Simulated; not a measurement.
Reactions of C₂H₆FNSi (`NC(F)=C[SiH3]`).

Computed with an electronic-structure code on PBE0-D4/def2-TZVP structures; ΔE is electronic, products minus reactants. CCSD(T)/CBS is the MP2 limit (def2-TZVPP, def2-QZVPP) plus CCSD(T) − MP2 in def2-TZVPP, frozen cores. This one scheme is used for every species. Double bonds are as drawn, so ΔE can hold a change between cis and trans. Functionals use def2-TZVPP. B3LYP here is the variant with VWN-RPA as its local correlation; programs differ in this. Each species was taken in one conformer, which may not be the lowest.

```
                                          reaction  B3LYP-D4 (kcal/mol)  r2SCAN-D4 (kcal/mol)  CCSD/CBS(def2) (kcal/mol)  PBE0-D4 (kcal/mol)  CCSD(T)/CBS(def2) (kcal/mol)
   `N/C(F)=C/[SiH3]` + NH₃ → `NC(N)=C[SiH3]` + H–F                 -5.9                  -5.2                       -7.5                -7.4                          -8.0
                  `N/C(F)=C/[SiH3]` → `CN(C)[Si]F`                -47.9                 -43.6                      -50.5               -45.5                         -50.3
               `N/C(F)=C/[SiH3]` → `C=C(F)[SiH2]N`                -13.7                 -11.7                      -16.3               -11.3                         -16.0
     `N/C(F)=C/[SiH3]` + BH₃ → `B/C=C(/N)F` + SiH₄                -15.4                 -16.5                      -12.6               -16.0                         -13.0
`N/C(F)=C/[SiH3]` + HCl → `F/C(Cl)=C\[SiH3]` + NH₃                  9.5                   9.7                        9.1                10.1                           8.3
               `N/C(F)=C/[SiH3]` → `C[SiH2]/N=C/F`                -22.4                 -21.6                      -23.2               -20.6                         -23.2
                `N/C(F)=C/[SiH3]` → `C[Si]1(F)CN1`                -44.5                 -46.9                      -50.4               -46.6                         -50.0
     `N/C(F)=C/[SiH3]` + NH₃ → `N/C=C(\N)F` + SiH₄                 17.3                  19.3                       18.7                17.8                          18.7
     `N/C(F)=C/[SiH3]` + H₂ → `N/C=C/[SiH3]` + H–F                -16.6                 -14.6                      -20.6               -17.3                         -19.9
     `N/C(F)=C/[SiH3]` + H₂ → `F/C=C/[SiH3]` + NH₃                 -9.1                  -7.1                      -12.5                -8.3                         -11.6
```

Largest T1 diagnostic: 0.013, for `CN(C)[Si]F`.

Wall times of runs on species here (2 to 13 atoms): PBE0-D4/def2-TZVPP single point (17 runs), 0.05 to 6.5 s each on 2 to 4 threads; CCSD(T)/def2-QZVPP single point (6 runs), 0.15 to 12 s each on 2 threads; B3LYP-D4/def2-TZVPP single point (17 runs), 0.1 to 12 s each on 2 to 4 threads; PBE0-D4/def2-TZVP vibrational analysis (11 runs), 0.15 s to 5.1 min each on 2 to 4 threads; MP2/def2-QZVPP single point (11 runs), 11 to 40 s each on 2 to 4 threads; CCSD(T)/def2-TZVPP single point (17 runs), 0.1 s to 5.3 min each on 2 to 4 threads. They ran on various AMD EPYC, Arm Neoverse and Intel Xeon processors (where recorded). Some hosts were shared with other jobs. The program was a development build.
